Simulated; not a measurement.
Isolated molecules relaxed with PBE0-D4/def2-TZVP; ΔE leaves out vibrations. CCSD(T)/CBS adds triple-zeta CCSD(T) − MP2 to the extrapolated MP2 energy (def2 sets, frozen cores). DFT in def2-TZVPP. B3LYP here is the variant with VWN-RPA as its local correlation; programs differ in this. Each species was taken in one conformer, which may not be the lowest.

Reaction (substitution at a C–C bond): `CCCCN` + `O[SiH](F)O[SiH2]Cl` → `CO[SiH](F)O[SiH2]Cl` + `CCCN`

| level | ΔE (kJ/mol) |
| --- | --- |
| PBE-D4 | 53.8 |
| PBE | 51.9 |
| B3LYP | 46.1 |
| SCS-MP2/def2-QZVPP | 57.5 |

Task: What does CCSD(T)/CBS give? (Best estimate.)

Result: Computed: +58.6 kJ/mol. The listed levels differ from it by -4.8, -6.7, -12.5, -1.1 kJ/mol.

Largest T1 diagnostic among the species: 0.011.

The D4 term adds +3.1 kJ/mol with B3LYP and +1.4 kJ/mol with PBE0; it sums over pairs of atoms, weighted by their polarisabilities, and B3LYP, whose exchange is more repulsive, gets the larger term. In def2-TZVPP, CCSD(T) changes the Hartree–Fock value by +15.5 kJ/mol (the triples alone add +1.3 kJ/mol) and MP2 changes it by +21.8 kJ/mol.

CCSD(T)/CBS has its own doubt, a few kJ/mol and more with outer-core shells, so smaller differences from it don't rank the levels.

Wall times of runs on species here: PBE0-D4/def2-TZVP vibrational analysis (2 runs), 67 s to 1.7 min each. They ran on 4 threads of AMD EPYC 9R05 or Arm Neoverse V2. Shared hosts; development build.
